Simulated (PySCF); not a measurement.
Compound: C₇H₆N₂O.
Numbering: `[CH:1]#[C:2][c:3]1[n:4][n:5][c:6]([CH:7]2[CH2:8][CH2:9]2)[o:10]1`

Definitions: NICS(0) = −σiso at the ring centroid; NICS(1) = −σiso and NICS(1)zz = −σzz at ±1 Å along the ring normal z. Level: GIAO PBE0/pcSseg-1 (PySCF, non-relativistic, gas phase) on the GFN2-xTB geometry, one conformer.

Ring bond lengths (Å), with Mayer bond orders in brackets: C3–N4 1.299 (1.64), N4–N5 1.341 (1.19), N5–C6 1.299 (1.63), C6–O10 1.350 (1.06), O10–C3 1.361 (1.03); C7–C8 1.510 (0.93), C8–C9 1.487 (0.98), C9–C7 1.508 (0.94).

**Question.** What do the NICS probes read (ppm)?

**Answer.** 
```
           ring                                                       type  NICS(0)  NICS(1), two faces  NICS(1)zz, two faces  rms pucker (Å)  centre to ring atoms, mean (Å)
C3–N4–N5–C6–O10  5-membered ring with 2 N and O; formal bonds all aromatic     -9.8       -10.3 / -10.2         -24.8 / -24.9            0.00                            1.13
       C7–C8–C9             3-membered carbocycle; formal bonds all single    -42.9         -6.6 / -8.0         -22.7 / -23.5            0.00                            0.87
```

**Question.** What do they say, and how far can they be read as aromaticity?

**Answer.** 
- C3–N4–N5–C6–O10: mean NICS(1)zz -24.8 ppm, shielded. The ring is flat and has no four-coordinate atom; by the NICS criterion it is aromatic.
- C7–C8–C9: mean NICS(1)zz -23.1 ppm, shielded. C7, C8, C9 have four or more neighbours; no verdict on aromaticity is drawn. NICS(0) lies 36 ppm below the mean NICS(1).

**Question.** And the bond-length index? HOMA takes Krygowski's 1993 parameters.

**Answer.** 
- C3–N4–N5–C6–O10: HOMA 0.41; the largest term is that of O10–C3, α(R − Ropt)² = 1.46.

**Question.** At the second NICS(1) probe listed for ring C7–C8–C9, 1 Å off the ring, how large is the induced field along the normal in 11.7 T applied along it?

**Answer.** NICSzz × B0 = -23.5 ppm × 11.7 T = -275 μT, against the applied field.

**Question.** Give the inner angles of the rings and the Hirshfeld charges of the ring atoms.

**Answer.** 
- C3–N4–N5–C6–O10: C3 111.5° (+0.117 e), N4 107.1° (-0.136 e), N5 107.4° (-0.145 e), C6 111.7° (+0.141 e), O10 102.2° (-0.058 e); sum 540.0° against 540° for a flat convex ring.
- C7–C8–C9: C7 59.0° (-0.044 e), C8 60.4° (-0.074 e), C9 60.5° (-0.074 e); sum 180.0° against 180° for a flat convex ring.

**Question.** What are the shieldings of the ring atoms and their hydrogens in the same run (means over atoms taken as equivalent)?

**Answer.** 
| atoms | environment | σ isotropic (ppm) |
| --- | --- | --- |
| C3 | substituted aromatic carbon | 31.6 |
| N4 | pyridine-type nitrogen | -109.3 |
| N5 | pyridine-type nitrogen | -67.2 |
| C6 | substituted aromatic carbon | 9.4 |
| C7 | benzylic-type carbon | 176.6 |
| C8 (×2) | three-membered-ring carbon | 172.2 |
| O10 | furan-type oxygen | -6.9 |
| H on C7 | methine hydrogen | 29.74 |
| H on C8 (×2) | methylene hydrogen | 30.26 |
| H on C8 (×2) | methylene hydrogen | 30.50 |

Rough CPU time on one thread of a shared machine: about 90 s. This is the whole shielding run at PBE0/pcSseg-1, SCF included.

Shape of the structure used: `[CH:1]#[C:2][c:3]1[n:4][n:5][c:6]([CH:7]2[CH2:8][CH2:9]2)[o:10]1`: N5–C6–C7–C8 -39°.

Time and hardware: the PBE0/pcSseg-1 NMR shielding run behind this (16 atoms in its input) took 94 s (wall time) on one thread (processor not recorded).
